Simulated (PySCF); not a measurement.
One molecule, one basis, several functionals.

Compound: C2H4BP.
Structure used (PBE0-D3(BJ)/def2-SVP), in Å, numbered top down from 1:
```xyz
8
C2H4BP angstrom
C      2.1435   -0.4314   -0.1899
C      1.0224    0.0487   -0.1438
B     -0.3719    0.6246   -0.0670
P     -1.8875   -0.4365   -0.3986
H      3.1344   -0.8476   -0.2316
H     -0.5362    1.8135    0.0677
H     -1.5741   -1.6635    0.2430
H     -2.8229    0.0898    0.5307
```

PySCF, def2-SVPD basis, density fitting, gas phase, PBE0-D3(BJ)/def2-SVP geometry; singlet excitations by full TDDFT with frozen cores, triplets by Tamm–Dancoff TDDFT and ionisation energies by ΔSCF, from the lowest of the holes tried. One functional is left out:

```json
{"functional": "LDA", "exact exchange (%)": "0", "HOMO energy (eV)": "-6.42", "LUMO energy (eV)": "-3.36", "lowest singlet excitation (eV)": "3.48", "lowest triplet excitation (eV)": "2.81", "dipole moment (D)": "0.924", "mean polarisability (au)": "72.6", "vertical ionisation energy (eV)": "9.35"}
{"functional": "PBE", "exact exchange (%)": "0", "HOMO energy (eV)": "-6.29", "LUMO energy (eV)": "-3.15", "lowest singlet excitation (eV)": "3.53", "lowest triplet excitation (eV)": "2.77", "dipole moment (D)": "0.921", "mean polarisability (au)": "71.5", "vertical ionisation energy (eV)": "9.16"}
{"functional": "PBE0", "exact exchange (%)": "25", "HOMO energy (eV)": "-7.35", "LUMO energy (eV)": "-2.30", "lowest singlet excitation (eV)": "3.80", "lowest triplet excitation (eV)": "3.02", "dipole moment (D)": "0.960", "mean polarisability (au)": "68.9", "vertical ionisation energy (eV)": "9.34"}
{"functional": "BHandHLYP", "exact exchange (%)": "50", "HOMO energy (eV)": "-8.26", "LUMO energy (eV)": "-1.27", "lowest singlet excitation (eV)": "3.99", "lowest triplet excitation (eV)": "3.33", "dipole moment (D)": "0.986", "mean polarisability (au)": "66.8", "vertical ionisation energy (eV)": "9.34"}
```

Problem. Predict the row of B3LYP (20 % exact exchange) by straight lines through the other rows, and check it.

Solution. 
| property | line | computed | computed − line | PBE0 (25 %), for comparison |
| --- | --- | --- | --- | --- |
| HOMO energy (eV) | -7.13 | -7.13 | 0.00 | -7.35 |
| LUMO energy (eV) | -2.47 | -2.45 | +0.02 | -2.30 |
| lowest singlet excitation (eV) | 3.71 | 3.75 | +0.04 | 3.80 |
| lowest triplet excitation (eV) | 3.00 | 3.04 | +0.04 | 3.02 |
| dipole moment (D) | 0.949 | 0.922 | -0.027 | 0.960 |
| mean polarisability (au) | 69.8 | 69.5 | -0.3 | 68.9 |
| vertical ionisation energy (eV) | 9.30 | 9.33 | +0.03 | 9.34 |

Problem. Which of these properties follows the share of exact exchange most closely, and which least?

Solution. Most closely the HOMO energy, least the vertical ionisation energy; the correlations over the tabulated rows are HOMO energy -0.998, LUMO energy 0.996, dipole moment 0.995, lowest triplet excitation 0.995, lowest singlet excitation 0.990, mean polarisability -0.980, vertical ionisation energy 0.484. The HOMO energy moves by -0.383 eV for every 10 %. Functionals with the same share still differ in their other parts: at 0 % LDA and PBE differ by 0.13 eV in it.

Wall time of the runs with 8 atoms in the input: TDDFT LDA/def2-SVPD, 35 s; TDDFT B3LYP/def2-SVPD, 50 s; TDDFT PBE/def2-SVPD, 53 s; TDDFT PBE0/def2-SVPD, 57 s; TDDFT BHandHLYP/def2-SVPD, 59 s. They ran on one thread of Arm Neoverse N1. This isn't a like-for-like benchmark. The hosts were shared with other jobs, which can slow a run.
